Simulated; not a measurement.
Reaction (cleavage of the Si–Si bond): `O=C1C[SiH]1[SiH3]` + `[OH][SnH]([F])[F]` → `[F][SnH]([F])[O][SiH3]` + `O=C1C[SiH2]1`

Calculated with an electronic-structure code (gas phase, PBE0-D4/def2-TZVP geometries, no zero-point term in ΔE). CBS: MP2 limit from def2 TZ/QZ plus the TZ coupled-cluster correction, frozen cores. DFT in def2-TZVPP. HSE06 is defined as in plane-wave codes. Elements past krypton have def2 core potentials. For Sn outer-core shells are correlated without core-valence functions, which leaves a few kJ/mol of doubt a bond. One conformer a species, not always the lowest.

(1) Is it downhill or uphill in electronic energy at CCSD(T)/CBS, and by how much? (Best estimate.)

(2) What do these levels give: BLYP-D4, r2SCAN-D4, PBE0-D4, r2SCANh-D4, HSE06-D4, ωB97X-V, PBE, revPBE, PBE0, r2SCAN0, HF/def2-SVP, HF/def2-TZVPP? (An estimate is asked.)

(3) What do rigid-rotor, harmonic-oscillator terms from PBE0-D4/def2-TZVP frequencies (298.15 K, 1 bar) make of the CCSD(T)/CBS value? (An estimate is asked.)

Largest T1 diagnostic among the species: 0.017.

Results:

(1) Computed: Downhill: ΔE = -86.5 kJ/mol.

(2) Computed: BLYP-D4 -75.2, r2SCAN-D4 -74.4, PBE0-D4 -65.3, r2SCANh-D4 -76.6, HSE06-D4 -65.0, ωB97X-V -83.9, PBE -55.1, revPBE -54.1, PBE0 -65.9, r2SCAN0 -80.1, HF/def2-SVP -110.7, HF/def2-TZVPP -116.1 kJ/mol.

(3) The calculation gave: ΔZPE = -3.6 kJ/mol, ΔH = -90.8 kJ/mol, ΔS = 5 J/(mol·K), ΔG = -92.4 kJ/mol. Modes under 50 cm⁻¹ make the entropy rough.

Leaving LDA and LC-ωPBE aside and taking each functional with its dispersion term where it has one, the values, not all of them listed here, spread over 43.0 kJ/mol, from BHLYP-D4 to revPBE-D4. From BLYP to BHLYP (50 % exact exchange), in def2-TZVPP and without D4, ΔE moves by −21.8 kJ/mol. In def2-TZVPP, CCSD(T) changes the Hartree–Fock value by +30.7 kJ/mol (the triples alone add +5.1 kJ/mol) and MP2 changes it by +25.2 kJ/mol.

Wall times of runs on species here (6 to 11 atoms): BLYP-D4/def2-TZVPP single point (4 runs), 1.1 to 2.4 s each; PBE-D4/def2-TZVPP single point (4 runs), 1.2 to 3.1 s each; PBE0-D4/def2-TZVPP single point (4 runs), 1.6 to 3.8 s each; r2SCANh-D4/def2-TZVPP single point (4 runs), 2.4 to 6 s each; wB97X-V/def2-TZVPP single point (4 runs), 3.7 to 8.5 s each; CCSD(T)/def2-TZVPP single point (4 runs), 53 s to 2.2 min each. They ran on 2 to 4 threads of Arm Neoverse V1 or Arm Neoverse V2 (where recorded). Some hosts were shared, so the times are rough. The program was a development build.
